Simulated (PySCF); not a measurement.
# Levels of At(72+) from EOM-EA-GCCSD

Reference: closed-shell At(73+), [Ne] 3s2; one electron is added. Calculated with PySCF 2.14, two-component X2C-1e with screened spin-orbit coupling, an uncontracted even-tempered set (17 s from 9.7 bohr⁻², ratio 2.6; 14 p from 13 bohr⁻², ratio 2.6; 6 d from 13 bohr⁻², ratio 2.8; 4 f from 170 bohr⁻², ratio 2.8); frozen 1s2; the 46 highest virtual spinors dropped; of the others 56 kept and the rest restored at second order. No Breit or QED terms. Binding energies in eV.

```tsv
level	Koopmans	second order	EOM-CCSD
3p1/2	9505.9	9507.2	9506.4
3p3/2	8785.6	8788.3	8788.4
3d3/2	8517.2	8531.2	8503.2
3d5/2	8361.8	near a pole	8361.8
```

Electric-dipole lines between these computed levels:

```
lower  upper  ΔE (eV)  vacuum wavelength (nm)
3p1/2  3d3/2   1003.2                   1.236
3p3/2  3d3/2   285.27                   4.346
3p3/2  3d5/2   426.65                   2.906
```

In EOM-CCSD the overlap with the one-orbital guess is low for 3d3/2 (weight 0.74). That can mean mixing with two-particle, one-hole states, where second order and EOM-CCSD lose accuracy, or only a rotation among the degenerate components of the shell; the terms of those configurations are not listed.

For comparison, the ionisation energy of At(72+) is 9500 ± 70 eV (theoretical estimate listed by NIST; NIST Atomic Spectra Database, ionization energies).

Only part of the computed levels is shown.
